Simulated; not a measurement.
The same hydrolysis along the group F, Cl, Br.

Gas-phase electronic energies from the program, PBE0-D4/def2-TZVP geometries. CBS: MP2 limit from def2 TZ/QZ plus the TZ coupled-cluster correction, frozen cores. This one scheme is used for every species. For Br outer-core shells are correlated without core-valence functions, which leaves a few kJ/mol of doubt a bond. Scalar relativity is left out up to krypton. One conformer a species, not always the lowest.

```
                                  reaction  CCSD(T)/CBS(def2) (kJ/mol)
 `CO[SiH](N)F` + H₂O → `CO[SiH](N)O` + H–F                           ?
`CO[SiH](N)Cl` + H₂O → `CO[SiH](N)O` + HCl                           0
`CO[SiH](N)Br` + H₂O → `CO[SiH](N)O` + HBr                          -3
```

Problem. Fill in the missing values. (Estimate.)

Solution. Computed: `CO[SiH](N)F` + H₂O → `CO[SiH](N)O` + H–F: +46.7 kJ/mol.

Largest T1 diagnostic: 0.011, for `CO[SiH](N)O`.

Wall times of runs on species here: PBE0-D4/def2-TZVP relaxation (8 runs), 0.65 to 87 s each. They ran on 2 to 4 threads of AMD EPYC 7R13 or Arm Neoverse V1 (where recorded), plus one NVIDIA H100 GPU for one of the runs. Some shared hosts and GPUs; development build.
